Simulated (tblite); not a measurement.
Parent: `[CH3:1][Si@@H:2]([OH:3])[CH:4]=[O:5]` with C1–Si2–O3–H 132°, C1–Si2–C4–O5 -124°, C2H6O2Si.

The geometries are computed with GFN2-xTB (gas phase). One conformer each, not checked by frequencies here.

| coordinate of the parent | value |
| --- | --- |
| C1–Si2 | 1.894 Å |
| Si2–O3 | 1.622 Å |
| Si2–C4 | 1.922 Å |
| C4=O5 | 1.209 Å |
| C1–Si2–O3 | 109.8° |
| C1–Si2–C4 | 109.8° |
| O3–Si2–C4 | 106.5° |
| Si2–C4–O5 | 120.9° |

Problem. How does the shared frame change in `[CH2:1]=[CH:2][CH2:3][O:4][Si@H:5]([CH3:6])[CH:7]=[O:8]` with C1–C2–C3–O4 2°, C2–C3–O4–Si5 -175°, C3–O4–Si5–C6 71°, O4–Si5–C7–O8 16°, C5H10O2Si? Atoms pair as C1 = C6, Si2 = Si5, O3 = O4, C4 = C7, O5 = O8 (parent first).

Solution. 
| parent | relative | value in the relative | change |
| --- | --- | --- | --- |
| C1–Si2 | C6–Si5 | 1.905 Å | +0.011 |
| Si2–O3 | Si5–O4 | 1.612 Å | -0.010 |
| Si2–C4 | Si5–C7 | 1.929 Å | +0.007 |
| C4=O5 | C7=O8 | 1.208 Å | -0.001 |
| C1–Si2–O3 | C6–Si5–O4 | 114.3° | +4.5 |
| C1–Si2–C4 | C6–Si5–C7 | 106.2° | -3.6 |
| O3–Si2–C4 | O4–Si5–C7 | 111.1° | +4.6 |
| Si2–C4–O5 | Si5–C7–O8 | 122.6° | +1.7 |

Of the parent's bonds, C1–Si2 and Si2–O3 change most and about equally (-0.010 to +0.011 Å). Bonds of the relative outside the shared frame: C1=C2 1.319, C2–C3 1.498, C3–O4 1.404 Å. Point group C1 → C1.

Timing: of two timed runs behind this (GFN2-xTB geometry optimisation; inputs of 11 to 18 atoms), the shorter took 0.5 s of wall time and the longer 1.3 s, on one thread of Arm Neoverse N1. The hosts were shared with other jobs, which can slow a run.
